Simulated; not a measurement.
A set of 12 reactions (ligand exchange), with CCSD(T)/CBS values in kJ/mol:

```tsv
reaction	ΔE
`O[SiH](F)[SiH2]Cl` + `[SH][GeH3]` → `O[SiH](F)[S][GeH3]` + `[SiH3]Cl`	-88.0
`NBCN` + HCl → `NBCl` + CH₃NH₂	-98.5
`C[N](C)[Hf]([I])([N](C)C)[N](C)C` + H–F → `C[N](C)[Hf]([F])([N](C)C)[N](C)C` + HI	13.6
`[OH][GeH2][SiH3]` + `[OH][GeH2][OH]` → `[OH][GeH2][O][SiH3]` + `[OH][GeH3]`	-91.6
`[F][Al]([F])[SH]` + CH₃OH → `C[O][Al]([F])[SH]` + H–F	46.1
`BC(F)[SiH2][SiH3]` + `C#CS` → `C#CS[SiH3]` + `BC(F)[SiH3]`	-58.5
`[NH2][Zn][Br]` + `O[SiH3]` → `[NH2][Zn][O][SiH3]` + HBr	87.9
`[NH2][Zn][AlH][F]` + `OCF` → `[NH2][Zn][O]CF` + `[F][AlH2]`	-17.4
`N[SiH2][SiH](O)F` + CH₃OH → `CO[SiH2]N` + `O[SiH2]F`	-129.6
`[SiH3]C1[SiH2]S1` + `[OH][Ga]([OH])[Br]` → `[OH][Ga]([Br])[O][SiH3]` + `C1[SiH2]S1`	-86.3
`C[SiH](C)[NH][AlH2]` + HCl → `C[SiH](Cl)[NH][AlH2]` + CH₄	-120.0
`C[O][SnH2][SH]` + PH₃ → `[PH2][SnH2][SH]` + CH₃OH	-20.0
```

Isolated molecules relaxed with PBE0-D4/def2-TZVP; ΔE leaves out vibrations. CCSD(T)/CBS is the MP2 limit (def2-TZVPP, def2-QZVPP) plus CCSD(T) − MP2 in def2-TZVPP, frozen cores. This one scheme is used for every species. Functionals use def2-TZVPP. B3LYP here is the variant with VWN-RPA as its local correlation; programs differ in this. Elements past krypton have def2 core potentials. For Br, Ga, Ge, Hf, I, Sn outer-core shells are correlated without core-valence functions, which leaves a few kJ/mol of doubt a bond. Scalar relativity is left out up to krypton. Each species was taken in one conformer, which may not be the lowest.

(1) Give the mean, mean absolute and largest difference (level minus CCSD(T)/CBS, kJ/mol) for: r2SCAN-D4, B3LYP-D4, B2PLYP, PBE, r2SCAN, B3LYP, HF/def2-TZVPP, SCS-MP2/def2-TZVPP, CCSD(T)/def2-TZVPP, HF/def2-QZVPP, MP2/def2-QZVPP, SCS-MP2/def2-QZVPP, MP2/CBS(def2), CCSD/CBS(def2). (Best estimate.)

The largest T1 diagnostic in the set is 0.016, for `[NH2][Zn][AlH][F]` (customary mark 0.02).

CCSD(T)/CBS is a level of theory with its own doubt, and the functionals carry their triple-zeta basis error, so these figures describe this set and don't rank the functionals.

## Answers

(1) Computed: 
```
             level   mean  mean absolute  largest
         r2SCAN-D4   -0.1            4.9    -19.4
          B3LYP-D4   -1.3            4.8    -25.0
            B2PLYP   -3.2            4.9    -19.7
               PBE    7.1           13.4    -27.3
            r2SCAN   -0.3            5.3    -22.0
             B3LYP   -1.7            6.9    -36.1
     HF/def2-TZVPP   -9.7           14.5    -27.6
SCS-MP2/def2-TZVPP   -5.7            6.5    -12.2
CCSD(T)/def2-TZVPP   -1.2            2.5     -8.1
     HF/def2-QZVPP  -10.4           15.4    -29.7
    MP2/def2-QZVPP   -3.8            6.3     14.6
SCS-MP2/def2-QZVPP   -5.3            6.2    -12.3
     MP2/CBS(def2)   -3.1            6.3     17.0
    CCSD/CBS(def2)   -1.1            1.9     -5.7
```

Wall-clock times of runs on species here (2 to 29 atoms): PBE0-D4/def2-TZVPP single point (44 runs), 0.15 to 8.5 s each on 2 to 11 threads, plus one NVIDIA H100 GPU for 2 of the runs; B3LYP-D4/def2-TZVPP single point (44 runs), 0.25 to 11 s each on 2 to 11 threads, plus one NVIDIA H100 GPU for 2 of the runs; MP2/def2-QZVPP single point (27 runs), 3.9 to 54 s each on 2 to 11 threads, plus one NVIDIA H100 GPU for 4 of the runs; PBE0-D4/def2-TZVP vibrational analysis (34 runs), 1.2 s to 3.8 min each on 2 to 4 threads, plus one NVIDIA H100 GPU for 2 of the runs. They ran on various AMD EPYC, Arm Neoverse and Intel Xeon processors (where recorded). Some hosts and some GPUs were shared, so the times are rough. The program was a development build.
